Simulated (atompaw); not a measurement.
Scattering properties, PAW (atompaw) potential for cadmium

```
Element                 : cadmium
Generator               : atompaw 4.2.0.5
Type                    : PAW
Functional              : PBE
Relativity              : scalar-relativistic
Frozen core             : [Ar] 3d10
Valence charge          : 20
Reference configuration : 4s2 4p6 4d10 5s2 5p0
Partial waves           : 4s (bound); 5s (bound); 4p (bound); 5p (bound, empty); 4d (bound); 4d channel at 3.05 Ry
Local potential         : ultrasoft scheme with l = 3 at 0 Ry, radius 1.35 bohr
Core correction         : smooth core density matched at 1.30 bohr
Augmentation charge     : besselshape compensation charge, radius 1.50 bohr; PAW radius 1.90 bohr; waves and projectors: bloechl
```

The phase is arctan(r·u′/u) with u = r·R(r), unwrapped; energies in Ry, scanned from -10 to 5 Ry. A pole is an energy at which the radial function vanishes at the test radius. The pseudo phase is shifted by a multiple of π to meet the all-electron one at the reference energy, and phase errors are pseudo minus all-electron; the curves can meet again beyond the range given. Levels narrower than the energy grid can be missing from the lists of poles.

Question: For each channel, where are the poles, and over which energies does the pseudopotential scatter like the atom?

Answer:

```json
{"channel": "s", "radius (bohr)": "1.90", "reference energy (Ry)": "-0.42", "poles, all-electron": "-7.66", "poles, pseudo": "-7.66, 4.06", "unbroken range about the reference energy with phases within 0.05 rad": "below 2.4", "phase error 1 Ry above the reference energy (rad)": "-0.016"}
{"channel": "p", "radius (bohr)": "1.90", "reference energy (Ry)": "-0.09", "poles, all-electron": "-4.67", "poles, pseudo": "-4.67", "unbroken range about the reference energy with phases within 0.05 rad": "the whole range", "phase error 1 Ry above the reference energy (rad)": "-0.001"}
{"channel": "d", "radius (bohr)": "1.90", "reference energy (Ry)": "-0.86", "poles, all-electron": "-0.04", "poles, pseudo": "-0.04", "unbroken range about the reference energy with phases within 0.05 rad": "the whole range", "phase error 1 Ry above the reference energy (rad)": "-0.000"}
```

Phases in the s channel:

```tsv
E (Ry)	all-electron	pseudo
-10.00	1.373	1.371
-9.76	1.367	1.366
-9.52	1.361	1.360
-9.28	1.353	1.352
-9.04	1.343	1.342
-8.80	1.329	1.328
-8.56	1.307	1.305
-8.32	1.263	1.261
-8.08	1.118	1.114
-7.84	-1.062	-1.063
-7.60	-1.615	-1.616
-7.36	-1.690	-1.691
-7.12	-1.722	-1.723
-6.88	-1.741	-1.742
-6.64	-1.754	-1.756
-6.40	-1.766	-1.767
-6.16	-1.775	-1.777
-5.92	-1.784	-1.786
-5.68	-1.792	-1.794
-5.44	-1.801	-1.803
-5.20	-1.809	-1.811
-4.96	-1.818	-1.820
-4.72	-1.827	-1.829
-4.48	-1.837	-1.839
-4.24	-1.847	-1.849
-4.00	-1.859	-1.861
-3.76	-1.871	-1.873
-3.52	-1.884	-1.886
-3.28	-1.898	-1.901
-3.04	-1.915	-1.917
-2.80	-1.933	-1.935
-2.56	-1.953	-1.955
-2.32	-1.977	-1.979
-2.08	-2.004	-2.006
-1.84	-2.036	-2.038
-1.60	-2.073	-2.075
-1.36	-2.119	-2.120
-1.12	-2.174	-2.175
-0.88	-2.243	-2.244
-0.64	-2.330	-2.331
-0.40	-2.443	-2.443
-0.16	-2.589	-2.590
0.08	-2.777	-2.779
0.32	-3.009	-3.016
0.56	-3.270	-3.284
0.80	-3.529	-3.552
1.04	-3.756	-3.787
1.28	-3.940	-3.975
1.52	-4.082	-4.121
1.76	-4.192	-4.233
2.00	-4.277	-4.322
2.24	-4.345	-4.392
2.48	-4.400	-4.451
2.72	-4.444	-4.500
2.96	-4.482	-4.543
3.20	-4.514	-4.582
3.44	-4.541	-4.618
3.68	-4.565	-4.653
3.92	-4.586	-4.690
4.16	-4.604	-4.729
4.40	-4.621	-4.777
4.64	-4.636	-4.839
4.88	-4.650	-4.936
```

The atompaw run behind this needed 2.9 s of wall time on one thread (processor not recorded).
